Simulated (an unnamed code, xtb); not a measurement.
Molecule: InI₂ (charge 0, doublet). SMILES: [I][In][I]

Atoms: In1, I2, I3. Bonds: In1-I2, In1-I3.

Optimised bond lengths (Å) and angles (degrees) at several levels: GFN-FF with xtb; GFN1-xTB with xtb; GFN2-xTB with xtb; B3LYP-D3(BJ)/def2-TZVP with the unnamed code.

```
coordinate  GFN-FF  GFN1-xTB  GFN2-xTB  B3LYP-D3(BJ)/def2-TZVP
----------  ------  --------  --------  ----------------------
In1-I2       2.676     2.911     2.826                   2.758
I2-In1-I3    174.4     112.8     118.4                   122.7
```
